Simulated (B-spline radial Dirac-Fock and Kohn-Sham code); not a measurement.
# Auger decay of the K hole in Cf²⁺

System: the Cf²⁺ ion, [Rn] 5f10.

The run's input, task.json:

```json
{"items": [{
  "Z": 98,
  "q": 2,
  "cfg": [[1, 0, 2], [2, 0, 2], [2, 1, 6], [3, 0, 2], [3, 1, 6], [3, 2, 10], [4, 0, 2], [4, 1, 6], [4, 2, 10], [4, 3, 14], [5, 0, 2], [5, 1, 6], [5, 2, 10], [5, 3, 10], [6, 0, 2], [6, 1, 6]],
  "A": 251,
  "rrms": 5.8435,
  "do": ["binding", "quiet", "decay"],
  "holes": ["K", "L1", "L2", "L3", "M1", "M2", "M3", "M4", "M5", "N1", "N2", "N3", "N4", "N5", "N6", "N7"]
}]}
```

Command: `python xray_run.py task.json out`

Level of theory: one-electron (LDA, Dirac) transition rates at Dirac-Fock energies; a radial finite-basis atomic code. Kinetic energies are configuration averages from the vacuum level; the two-hole energies are estimated from single-hole states. The rates lack the Breit term, which in heavy atoms raises K-L1L1 and K-L1L2.

| transition | kinetic energy (eV) | width (meV) | share (%) |
| --- | --- | --- | --- |
| K-L1L1 | 82527.4 | 250 | 10.8 |
| K-L1L2 | 83440.9 | 417 | 18.1 |
| K-L2L2 | 84237.6 | 22.8 | 1.0 |
| K-L1L3 | 88694.2 | 185 | 8.0 |
| K-L2L3 | 89534.7 | 394 | 17.1 |
| K-L3L3 | 94777.5 | 114 | 4.9 |
| K-L1M1 | 101997.0 | 104 | 4.5 |
| K-L1M2 | 102389.4 | 98.9 | 4.3 |
| K-L2M1 | 102894.1 | 69.4 | 3.0 |
| K-L1M3 | 103641.5 | 47.1 | 2.0 |
| K-L2M3 | 104544.6 | 85.0 | 3.7 |
| K-L1N1 | 107018.5 | 28.1 | 1.2 |
| K-L1N2 | 107205.2 | 26.9 | 1.2 |
| K-L3M1 | 108104.5 | 29.3 | 1.3 |
| K-L3M2 | 108503.2 | 70.8 | 3.1 |
| K-L3M3 | 109759.0 | 49.4 | 2.1 |

The listed channels hold 86 % of the non-radiative rate. Summed by principal shells, of 2.31 eV in all: KLL 59.9 %, KLM 26.1 %, KLN 7.0 %, KMM 2.7 %, KLO 1.8 %, KMN 1.4 %.

Values without a named source are computed, but for edge energies of neutral atoms, which are taken from tables.
